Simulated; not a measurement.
Values are calculated unless marked as measured or tabulated.
Task: Isoelectronic series with 2 electrons, all held in the configuration [He], which need not be the ground one along the series. Code: a radial shooting solver on a logarithmic mesh with Libxc functionals. Model: scalar-relativistic Kohn-Sham, BLYP, spin-polarised, spherical densities, point nucleus. Total energies (hartree) and orbital eigenvalues (eV):

ion     E (hartree)         1s
Sg104+  -13667.1195  -183815.5
Hs106+  -14349.2970  -193015.2
Ds108+  -15065.6699  -202674.6
Cn110+  -15819.6460  -212839.3
Lv114+  -17457.6951  -234915.2
Og116+  -18352.9723  -246975.8

Estimate the row of Fl112+.

Result: E (hartree) -16615.3218; 1s -223564.0.

Time and hardware: 7 timed runs behind this took 0.03 to 0.04 s of wall time each (median 0.04 s), on one thread (processor not recorded).
